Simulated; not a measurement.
## Ligand exchange: Sn(CH3)(NH2) + Mg(NH2)2 → Sn(NH2)2 + Mg(CH3)(NH2)

Species: Sn(CH3)(NH2), singlet; Mg(NH2)2, singlet; Sn(NH2)2, singlet; Mg(CH3)(NH2), singlet. The partners trade CH3 for NH2: Sn–CH3 and Mg–NH2 bonds give way to Sn–NH2 and Mg–CH3.

Shapes, held fixed at every level: PBE0-D4/def2-TZVP. Flexible molecules stand in one conformer, not always the lowest. Programs: an electronic-structure code. Electronic energies: no zero-point or thermal term.

| level | kind | ΔE (kJ/mol) | less CCSD(T)/def2-TZVPP | core time (sum over the molecules) |
| --- | --- | --- | --- | --- |
| HF/def2-TZVPP | Hartree–Fock | +12.3 | -0.7 | – |
| BHLYP-D4/def2-TZVPP | global hybrid | +10.7 | -2.3 | 17 s |
| r2SCAN0-D4/def2-TZVPP | global hybrid | +10.4 | -2.6 | 28 s |
| wB97M-V/def2-TZVPP | range-separated hybrid | +8.4 | -4.6 | 66 s |
| wB97X-V/def2-TZVPP | range-separated hybrid | +8.6 | -4.4 | 49 s |
| CCSD/def2-TZVPP | coupled cluster or CI | +14.0 | +1.0 | – |
| CCSD(T)/def2-TZVPP | coupled cluster or CI | +13.0 | 0.0 | 5.6 min |

The highest level, CCSD(T)/def2-TZVPP, gives ΔE = +13.0 kJ/mol; the levels span +8.4 to +14.0. The column of differences is taken from that level and isn't an error. No measured value is set beside it here. For atoms past krypton def2 sets carry core potentials with scalar relativity. Outer-core shells of Mg, Sn are correlated, in sets that cover them unevenly. Core time is wall time times threads, on shared x86 and Arm servers, and rough.

Cost: 23 timed runs behind this (inputs of 7 to 8 atoms) needed 1.2 to 75 s of wall time each (median 6 s), on 2 to 4 threads of Arm Neoverse V1 (where recorded). Of these: BHLYP-D4/def2-TZVPP single point (4 runs), 1.2 to 2.4 s each; PBE0-D4/def2-TZVP vibrational analysis (3 runs), 43 to 75 s each. This isn't a like-for-like benchmark. Some hosts were shared, and the program was a development build.
